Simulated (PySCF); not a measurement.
Excitations are Tamm–Dancoff values on a coarser integration grid. The basis has no diffuse functions, so Rydberg states are missing or too high.

Z-matrix (Å, degrees):
```
C
H 1 1.0859
H 1 1.0862 2 109.88
C 1 1.5293 2 114.92 3 128.99
H 4 1.0842 1 119.18 2 -120.69
H 4 1.0864 5 112.54 1 -141.33
C 1 1.5293 2 114.92 3 -128.99
H 7 1.0842 1 119.18 2 120.69
H 7 1.0864 8 112.54 1 141.33
O 4 1.5378 5 107.47 6 -119.28
H 10 0.9744 4 117.41 5 106.83
```
Charge +1, spin multiplicity 1.

Question: Estimate the HOMO–LUMO gap, adiabatic ionisation energy (no zero-point term), S1 excitation (TDA), T1 excitation (TDA) and S1–T1 gap (TDA) that TPSSh-D3(BJ)/def2-TZVP // B3LYP-D3(BJ)/def2-TZVP (PySCF) returns for this input.

Answer: 
| Item | Result |
|---|---|
| HOMO–LUMO gap | 8.29 eV |
| adiabatic ionisation energy (no zero-point term) | 16.93 eV |
| S1 excitation (TDA) | 7.72 eV |
| T1 excitation (TDA) | 7.24 eV |
| S1–T1 gap (TDA) | 0.48 eV |
